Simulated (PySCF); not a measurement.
## C₆ coefficients of unlike pairs at TPSSh

Calculated with PySCF 2.14 from the dipole response of each species, C₆(A,B) = (3/π) ∫ α_A(iu) α_B(iu) du, in atomic units, from isotropic polarisabilities. For ions this is the dispersion term alone; charge-induced terms of lower order in 1/R come first.

```tsv
species	configuration	basis	relativity	α (bohr³)	C₆ (like pair)
B	[He] 2s2 2p1 (2P)	def2-QZVPPD (8s4p4d2f1g)	none	22.21	109.1
Cd	[Kr] 4d10 5s2 (1S)	x2c-QZVPPall with one added diffuse shell each of s, p, d, f, g type (14s9p8d5f3g)	spin-free X2C	51.21	473.0
Pt	[Xe] 4f14 5d9 6s1 (3D)	def2-QZVPPD with the def2 core potential (60 electrons) (7s5p4d4f2g)	core potential	39.97	385.5
Rn⁺	[Xe] 4f14 5d10 6s2 6p5 (2P)	aug-cc-pwCVTZ-PP with ECP60MDF (8s7p6d4f1g)	core potential	22.28	229.1
```

(1) Estimate C₆ for Cd with B.

No spin-orbit coupling is included.

The other pairs:

```tsv
pair	C₆
Rn⁺, Pt	289.6
Pt, Cd	422.5
Pt, B	202.8
Rn⁺, Cd	307.1
Rn⁺, B	148.6
```

## Answers

(1) The integral gives 225.7. The combination rule 2 C_A C_B / (C_A α_B/α_A + C_B α_A/α_B) gives 226.0 and the geometric mean 227.2.
